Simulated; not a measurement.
Consider the formal exchange of groups at a B–N bond: `NB(O)C=O` + SiH₄ → `O=CB(O)[SiH3]` + NH₃.

Gas-phase electronic energies from the program, PBE0-D4/def2-TZVP geometries. CCSD(T)/CBS is the MP2 limit (def2-TZVPP, def2-QZVPP) plus CCSD(T) − MP2 in def2-TZVPP, frozen cores. This one scheme is used for every species. DFT in def2-TZVPP. HSE06 is defined as in plane-wave codes. Each species was taken in one conformer, which may not be the lowest.

| species | HSE06 energy (Eh) |
| --- | --- |
| `NB(O)C=O` | -270.44162 |
| SiH₄ | -291.74918 |
| `O=CB(O)[SiH3]` | -505.62866 |
| NH₃ | -56.51254 |

Q: Work out ΔE.

A: ΔE = (-505.62866) + (-56.51254) − (-270.44162) − (-291.74918) = 0.04960 Eh = +31.1 kcal/mol. CCSD(T)/CBS gives +31.1 kcal/mol.

Largest T1 diagnostic among the species: 0.016.

At CCSD(T), def2-SVP lies +3.4 kcal/mol from the extrapolated value and def2-TZVPP +0.4 kcal/mol. Leaving LDA and LC-ωPBE aside and taking each functional with its dispersion term where it has one, the values, not all of them listed here, spread over 5.1 kcal/mol, from PBE-D4 to BHLYP-D4. LDA lies +2.1 kcal/mol from PBE without D4.

Wall-clock times of runs on species here (4 to 10 atoms): PBE0-D4/def2-TZVPP single point (4 runs), 0.45 to 3.2 s each; PBE0-D4/def2-TZVP vibrational analysis (4 runs), 7.5 s to 3 min each. They ran on 2 to 4 threads of AMD EPYC 7R13 or Arm Neoverse V1 (where recorded). Some hosts were shared with other jobs. The program was a development build.
